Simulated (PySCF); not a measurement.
## Quadrupole couplings in WO(OH)3, H3O4W

Cartesian coordinates in Å; atom numbers follow the order of the lines, from 1:
```xyz
8

W     0.019   -0.011    0.172
O    -0.278   -0.096    1.850
O     1.564    0.382   -0.865
H     2.449    0.606   -0.559
O    -0.947    1.540   -0.313
H    -1.826    1.791   -0.010
O    -0.090   -1.833   -0.322
H    -0.753   -2.467   -0.036
```

Spin multiplicity 2.

Calculated values (PySCF 2.14.0): field gradients with picture change, PBE0/pcH-1 (dyall-v2z on W), 2c X2C, spin–orbit coupling included (SNSO), gas phase, finite nuclei, structure from PBE0-D3(BJ)/def2-SVP.

Quadrupole moments (barn): 17O -0.02558.

Question: Give Vzz, the asymmetry η and eQq/h.

Answer: 
```json
{"nucleus": "17O", "atoms": "O2", "Vzz (au)": "-0.435", "η": "0.07", "eQq/h (MHz)": "2.61"}
{"nucleus": "17O", "atoms": "O3/O5/O7", "Vzz (au)": "1.283", "η": "0.38", "eQq/h (MHz)": "-7.71"}
```

Question: What do the heavy atoms' gradients become without picture change?

Answer: 
| atoms | with picture change | without |
| --- | --- | --- |
| W1 | 3.034 | 4.550 |

Vzz in au. Without picture change the untransformed operator acts on decoupled orbitals, whose amplitude near the nucleus is too large.

The PySCF run behind this (8 atoms in its input) took 22 min (wall time) on one thread of Arm Neoverse N1, with a peak memory of 1.5 GiB. The host was shared, so the time is rough.
